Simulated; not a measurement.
[WS(SMe)4]- (C4H12S5W⁻), 22 atoms. Hardware: 4 threads of Intel Xeon on a shared host.

In the def2 sets W takes a core potential; there is no spin–orbit coupling.

(1) How many basis functions does each of these runs have, and roughly what does it cost? r2SCAN-D4/def2-SVP, charge -1 doublet, relaxation, 22 steps; r2SCAN-D4/def2-SVP, charge 0 singlet, relaxation, 22 steps; PBE0-D4/def2-SVPD, charge -1 doublet, energy, from earlier orbitals; PBE-D4/def2-SVP, charge 0 singlet, energy, from earlier orbitals; PBE-D4/def2-SVP, charge -1 doublet, energy with a search over starts; r2SCAN-D4/def2-SVP, charge -1 doublet, energy and forces, from earlier orbitals; PBE-D4/def2-SVPD, charge -1 doublet, energy, from earlier orbitals; PBE-D4/def2-SVP, charge 0 triplet at the geometry of the charge -1 doublet, energy, from earlier orbitals; PBE-D4/def2-SVP, charge 0 singlet at the geometry of the charge -1 doublet, energy, from earlier orbitals; PBE0-D4/def2-SVP, charge 0 singlet at the geometry of the charge -1 doublet, energy; PBE0-D4/def2-SVP, charge 0 triplet at the geometry of the charge -1 doublet, energy; PBE0-D4/def2-SVP, charge -1 doublet, energy, from earlier orbitals.

## Answers

(1) Other jobs shared the machine, so times can vary by a factor of up to 3. A dash marks memory too small to be measured apart from the calling script's.

```json
{"run": "PBE-D4/def2-SVP, charge 0 singlet at the geometry of the charge -1 doublet, energy, from earlier orbitals", "functions": "238", "fitting or Cholesky vectors": "2660", "wall time": "4 s", "peak host memory (GiB)": "–"}
{"run": "PBE-D4/def2-SVP, charge 0 singlet, energy, from earlier orbitals", "functions": "238", "fitting or Cholesky vectors": "2660", "wall time": "4.1 s", "peak host memory (GiB)": "–"}
{"run": "PBE0-D4/def2-SVP, charge 0 singlet at the geometry of the charge -1 doublet, energy", "functions": "238", "fitting or Cholesky vectors": "2325", "wall time": "7 s", "peak host memory (GiB)": "1"}
{"run": "PBE-D4/def2-SVP, charge 0 triplet at the geometry of the charge -1 doublet, energy, from earlier orbitals", "functions": "238", "fitting or Cholesky vectors": "2660", "wall time": "9 s", "peak host memory (GiB)": "0.62"}
{"run": "PBE0-D4/def2-SVP, charge -1 doublet, energy, from earlier orbitals", "functions": "238", "fitting or Cholesky vectors": "2325", "wall time": "13 s", "peak host memory (GiB)": "1.3"}
{"run": "PBE-D4/def2-SVP, charge -1 doublet, energy with a search over starts", "functions": "238", "fitting or Cholesky vectors": "2660", "wall time": "17 s", "peak host memory (GiB)": "0.67"}
{"run": "PBE-D4/def2-SVPD, charge -1 doublet, energy, from earlier orbitals", "functions": "346", "fitting or Cholesky vectors": "3110", "wall time": "17 s", "peak host memory (GiB)": "1.2"}
{"run": "r2SCAN-D4/def2-SVP, charge -1 doublet, energy and forces, from earlier orbitals", "functions": "238", "fitting or Cholesky vectors": "2660", "wall time": "18 s", "peak host memory (GiB)": "0.77"}
{"run": "PBE0-D4/def2-SVP, charge 0 triplet at the geometry of the charge -1 doublet, energy", "functions": "238", "fitting or Cholesky vectors": "2325", "wall time": "18 s", "peak host memory (GiB)": "1.5"}
{"run": "PBE0-D4/def2-SVPD, charge -1 doublet, energy, from earlier orbitals", "functions": "346", "fitting or Cholesky vectors": "3301", "wall time": "32 s", "peak host memory (GiB)": "2.9"}
{"run": "r2SCAN-D4/def2-SVP, charge 0 singlet, relaxation, 22 steps", "functions": "238", "fitting or Cholesky vectors": "2660", "wall time": "2.1 min", "peak host memory (GiB)": "–"}
{"run": "r2SCAN-D4/def2-SVP, charge -1 doublet, relaxation, 22 steps", "functions": "238", "fitting or Cholesky vectors": "2660", "wall time": "3.4 min", "peak host memory (GiB)": "0.59"}
```
